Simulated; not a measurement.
Consider the formal exchange of groups at a Te–B bond: `CB[Te]C` + BH₃ → `B[Te]C` + `BC`.

Gas-phase electronic energies from the program, PBE0-D4/def2-TZVP geometries. CBS: MP2 limit from def2 TZ/QZ plus the TZ coupled-cluster correction, frozen cores. This one scheme is used for every species. Functionals use def2-TZVPP. B3LYP here is the variant with VWN-RPA as its local correlation; programs differ in this. def2 core potentials past Kr. For Te outer-core shells are correlated without core-valence functions, which leaves a few kJ/mol of doubt a bond. Each species was taken in one conformer, which may not be the lowest.

`CB[Te]C`:

```xyz
11

C     1.335   -0.616   -0.575
B     0.382    0.322   -1.374
Te   -1.410    1.169   -0.650
C    -1.427    0.361    1.336
H     2.338   -0.172   -0.549
H     1.034   -0.845    0.447
H     1.453   -1.560   -1.120
H     0.620    0.635   -2.505
H    -0.546    0.701    1.875
H    -2.325    0.729    1.828
H    -1.452   -0.725    1.287
```

BH₃:

Z-matrix (Å, degrees):
```
B
H 1 1.193
H 1 1.193 2 120.0
H 1 1.193 2 120.0 3 180.0
```

`B[Te]C`:

```xyz
8

B     0.133   -0.708   -1.647
Te    1.384   -0.119   -0.085
C    -0.098    0.560    1.305
H    -1.048   -0.589   -1.534
H     0.651   -1.154   -2.623
H    -0.025   -0.029    2.217
H    -1.074    0.426    0.843
H     0.077    1.612    1.524
```

`BC`:

Cartesian coordinates in Å:
```
B -0.860 -0.098 -0.155
C 0.656 0.001 0.147
H -1.252 -0.471 -1.224
H -1.672 0.260 0.651
H 1.290 -0.674 -0.432
H 0.917 1.020 -0.191
H 0.923 -0.038 1.204
```

```
             level  ΔE (kcal/mol)  difference from CCSD(T)/CBS
            PBE-D4           -2.9                         -1.4
         r2SCAN-D4           -2.6                         -1.1
           PBE0-D4           -2.3                         -0.8
          B3LYP-D4           -1.9                         -0.4
           ωB97X-V           -1.8                         -0.3
           ωB97M-V           -2.0                         -0.5
            B2PLYP           -2.4                         -0.9
               PBE           -3.8                         -2.3
            r2SCAN           -2.9                         -1.4
              PBE0           -3.1                         -1.6
             B3LYP           -3.3                         -1.8
     HF/def2-TZVPP           -1.7                         -0.2
    MP2/def2-TZVPP           -1.0                          0.5
SCS-MP2/def2-TZVPP           -1.1                          0.4
   CCSD/def2-TZVPP           -1.7                         -0.2
CCSD(T)/def2-TZVPP           -1.7                         -0.2
     HF/def2-QZVPP           -1.7                         -0.2
    MP2/def2-QZVPP           -0.9                          0.6
SCS-MP2/def2-QZVPP           -1.0                          0.5
      HF/CBS(def2)           -1.7                         -0.2
     MP2/CBS(def2)           -0.8                          0.7
    CCSD/CBS(def2)           -1.5                          0.0
       CCSD(T)/CBS           -1.5                            0
```

Largest T1 diagnostic among the species: 0.015.

The D4 term adds +1.4 kcal/mol with B3LYP and +0.8 kcal/mol with PBE0; it sums over pairs of atoms, weighted by their polarisabilities, and B3LYP, whose exchange is more repulsive, gets the larger term.

CCSD(T)/CBS has its own doubt, a few kJ/mol and more with outer-core shells, so smaller differences from it don't rank the levels.

Wall-clock times of runs on species here (4 to 11 atoms): PBE0-D4/def2-TZVPP single point (4 runs), 0.45 to 2.7 s each on 2 to 4 threads; r2SCAN-D4/def2-TZVPP single point (4 runs), 0.9 to 4.5 s each on 2 to 4 threads; B97M-V/def2-TZVPP single point (3 runs), 1.1 to 4.4 s each on 2 threads; CCSD(T)/def2-QZVPP single point (2 runs), 4.6 to 6.5 s each on 2 threads, plus one NVIDIA H100 GPU for one of the runs; PBE0-D4/def2-TZVP relaxation (4 runs), 2 to 28 s each on 2 to 4 threads; PBE0-D4/def2-TZVP vibrational analysis (3 runs), 3.5 to 56 s each on 2 threads. They ran on Arm Neoverse V1 or Intel Xeon 6975P-C (where recorded). Some hosts and some GPUs were shared, so the times are rough. The program was a development build.
